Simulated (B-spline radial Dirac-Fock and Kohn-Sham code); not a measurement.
Total and shell-resolved photoionisation of Fm⁶⁺

System: fermium as Fm⁶⁺ in the configuration [Rn] 5f8.

The computed values come from a radial atomic solver: a relativistic central-field model (Hartree-Slater potential of the initial state, Latter tail, multipole expansion of the photon field, Dirac-Fock thresholds).

Computed thresholds (eV): K 142018.0, L1 27684.9, L2 26741.1, L3 20966.9, M1 7316.8, M2 6886.9, M3 5517.0, M4 4856.2, M5 4596.0, N1 2060.1, N2 1860.6, N3 1485.5, N4 1172.6, N5 1106.0, N6 692.3, N7 674.4, O1 556.8, O2 472.5, O3 376.1, O4 249.7, O5 235.1, O6 96.95, O7 94.55, P1 150.8, P2 120.7, P3 100.7.

```
photon energy (eV)  total (b)  K (%)  L (%)  M (%)  N (%)  O (%)  P (%)
               131  8.191e+06      –      –      –      –   93.0    7.0
               165  2.577e+06      –      –      –      –   84.7   15.3
               193     938800      –      –      –      –   69.8   30.2
               396     851100      –      –      –      –   89.9   10.1
               585     822100      –      –      –      –   93.9    6.1
               732  4.128e+06      –      –      –   83.7   15.4    0.9
               830  4.013e+06      –      –      –   85.3   13.9    0.8
               958  3.235e+06      –      –      –   84.8   14.4    0.8
              1160  2.590e+06      –      –      –   85.5   13.8    0.8
              2730     533000      –      –      –   84.4   14.6    1.0
              2830     492000      –      –      –   84.2   14.8    1.0
              2960     445000      –      –      –   84.1   14.9    1.0
              3150     386900      –      –      –   83.8   15.1    1.1
              7050     215300      –      –   73.1   21.7    4.7    0.5
              7100     211600      –      –   73.1   21.7    4.7    0.5
              8050     161900      –      –   74.2   20.7    4.6    0.5
              8260     151900      –      –   74.2   20.7    4.6    0.5
             13100      47730      –      –   74.0   20.5    4.9    0.6
             29700      21720      –   73.3   19.7    5.4    1.4    0.2
             31600      18600      –   73.4   19.5    5.4    1.4    0.2
             34000      15470      –   73.6   19.4    5.4    1.4    0.2
             49700       5843      –   74.2   18.9    5.2    1.4    0.3
             77200       1842      –   74.6   18.6    5.2    1.4    0.3
```

Run: 6.0 s of CPU time on 1 thread of Neoverse-V2 (shared host), peak memory 0.46 GiB.
